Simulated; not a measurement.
Ideal-gas functions of `F[Si@H]1O[C@@H]1Cl` at 800 K and 1 bar, from a frequency run at PBE0-D4/def2-TZVP.

Molar mass 112.56 g/mol, point group C1 (symmetry number 1), electronic degeneracy 1, moments of inertia 44.793, 317.156, 331.101 u Å². Harmonic wavenumbers (cm⁻¹, unscaled): 160, 178, 294, 405, 600, 671, 740, 827, 871, 912, 1076, 1123, 1268, 2322, 3166.

Use S(trans) = R[1.5 ln M + 2.5 ln T − 1.1517]; rotational temperatures θ = 24.2544 K / I; S(rot) = R[ln(√π/σ · √(T³/θAθBθC)) + 1.5]; for each mode x = 1.438777 ν̃/T, S = R[x/(eˣ − 1) − ln(1 − e⁻ˣ)] and H = RT x/(eˣ − 1); 1 cm⁻¹ = 0.0119627 kJ/mol; R = 8.31446 J/(mol·K).

**Question.** By hand: the entropy, in J/(mol·K).

**Answer.** Translation 188.3. Rotation: θ = 0.5415, 0.0765, 0.0733 K, giving 124.7. Vibration, mode by mode: 18.70, 17.82, 13.71, 11.13, 8.07, 7.24, 6.53, 5.74, 5.38, 5.07, 4.01, 3.75, 3.06, 0.67, 0.19, in all 111.1. Electronic 0.0. Sum 424.1 J/(mol·K).

**Question.** By hand: H − E and G − E in kJ/mol, counted from the electronic energy.

**Answer.** Zero-point energy ½ × 14613 × 0.0119627 = 87.4; thermal vibration 46.0; translation, rotation and pV give 4 RT = 26.6. H − E = 160.0 kJ/mol, and G − E = 160.0 − 800 × 424.1/1000 = -179.3 kJ/mol.

Vibration gives 26 % of the entropy. The sum counts one conformer and one mirror image; others add a mixing term.

Wall-clock times of runs on this molecule (7 atoms): PBE0-D4/def2-TZVP relaxation, 47 s; PBE0-D4/def2-TZVP vibrational analysis, 2.3 min. They ran on 2 threads of Arm Neoverse V1. The hosts were shared with other jobs. The program was a development build.
